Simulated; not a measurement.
Reactions of `CBCNC`.

Program: an electronic-structure code. Geometries: PBE0-D4/def2-TZVP. ΔE: electronic, gas phase. CCSD(T)/CBS adds triple-zeta CCSD(T) − MP2 to the extrapolated MP2 energy (def2 sets, frozen cores). This one scheme is used for every species, atoms too. For atomizations the MP2-based limit and the directly extrapolated one differ by several kJ/mol either way, and by 10 to 25 for some Ge, Se and Sn compounds, so smaller differences from it don't rank the levels. Functionals use def2-TZVPP. Open shells (•) are unrestricted, without spin–orbit coupling. Spin–orbit coupling would lower the free atoms: a little for B, C. One conformer a species, not always the lowest.

| reaction | ωB97M-V (kcal/mol) | HF/CBS(def2) (kcal/mol) | r2SCAN-D4 (kcal/mol) |
| --- | --- | --- | --- |
| `CBCNC` → `CC(C)BN` | -45.5 | -44.5 | -45.3 |
| `CBCNC` + H–F → `CNCF` + `BC` | 10.4 | 4.3 | 9.9 |
| `CBCNC` → B• + 3 C• + 10 H• + N• | 1353.9 | 1008.1 | 1350.5 |
| `CBCNC` + `N[SiH](O)F` → `CBO[SiH](N)F` + `CNC` | -32.3 | -37.3 | -32.4 |
| `CBCNC` + `B1CO1` → `CC1BO1` + `CBCN` | -9.2 | -9.9 | -9.7 |
| `CBCNC` + `N=C(F)[SiH3]` → `CB/N=C(/F)[SiH3]` + `CNC` | -25.7 | -26.3 | -28.1 |
| `CBCNC` → `[CH2]BC`• + `C[NH]`• | 77.9 | 40.7 | 70.1 |

**Question.** Give the CCSD(T)/CBS values in the same order. (Estimate.)

**Answer.** Computed: -46.5, 12.9, 1344.6, -32.4, -9.5, -25.8, 78.7 kcal/mol.

Largest T1 diagnostic: 0.016, for `B1CO1`.

Wall times of runs on species here (2 to 15 atoms): PBE0-D4/def2-TZVPP single point (15 runs), 0.15 to 11 s each on 2 to 4 threads, plus one NVIDIA H100 GPU for one of the runs; PBE0-D4/def2-TZVP vibrational analysis (14 runs), 1.2 s to 3.7 min each on 2 to 4 threads. They ran on various AMD EPYC and Arm Neoverse processors (where recorded). Some hosts and some GPUs were shared, and the program was a development build.
